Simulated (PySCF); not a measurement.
Ions at one geometry of LrO(OH)

PySCF 2.14.0, RKS PBE0, Lr Stuttgart RSC 1997 with ECP60, O def2-SVP, H def2-SVP; non-relativistic Hamiltonian with scalar-relativistic core potentials where named; density fitting; no spin-orbit coupling; singlets restricted, open shells unrestricted. The geometry is relaxed for charge 0, singlet, vacuum:

```xyz
4

Lr   -0.0563   -0.0386   -0.4349
O     1.0825    0.0315    1.0180
O    -1.9245    0.0208    0.3317
H    -2.2023    0.0756    1.2505
```

Energies count from the relaxed state; an electron taken off or put on is at rest in vacuum. Charges and spins are Mulliken's.

```
                     state  energy (eV)  spin squared  charge on Lr1 (e)  spin on Lr1 (e)  dipole about the centre of mass (D)
 charge 0, singlet, vacuum         0.00          0.00               0.73             0.00                                 6.01
charge -1, doublet, vacuum        -1.20          0.75              -0.17             0.98                                 3.48
```

Problem. What does the state charge +1, doublet, vacuum give?

Solution. energy (eV) 8.59, spin squared 0.75, charge on Lr1 (e) 1.35, spin on Lr1 (e) 0.01, dipole about the centre of mass (D) 3.08.

With an electron taken off (doublet) the charges change, summed by element, by Lr +0.62 e, O +0.33 e, H +0.05 e. The vertical ionisation energy is 8.59 eV, against −ε(HOMO) = 6.58 eV of the relaxed state. The level lies 2.0 eV too high, as is usual for semilocal functionals and global hybrids, which keep a self-interaction error.

With an electron put on (doublet) the charges change, summed by element, by Lr -0.89 e, O -0.06 e, H -0.04 e. The vertical electron affinity is 1.20 eV, against −ε(LUMO) = 2.68 eV of the relaxed state. The basis has no diffuse functions, which an added electron needs. The added electron's level lies above zero.

Open shells may have lower solutions than those found.

No other spin state of this charge was computed.

Run times: 5 timed runs behind this (inputs of 4 atoms) took 6.9 s to 3.4 min of wall time each (median 30 s), on 2 threads of Arm Neoverse N1. The hosts were shared with other jobs, which can slow a run.
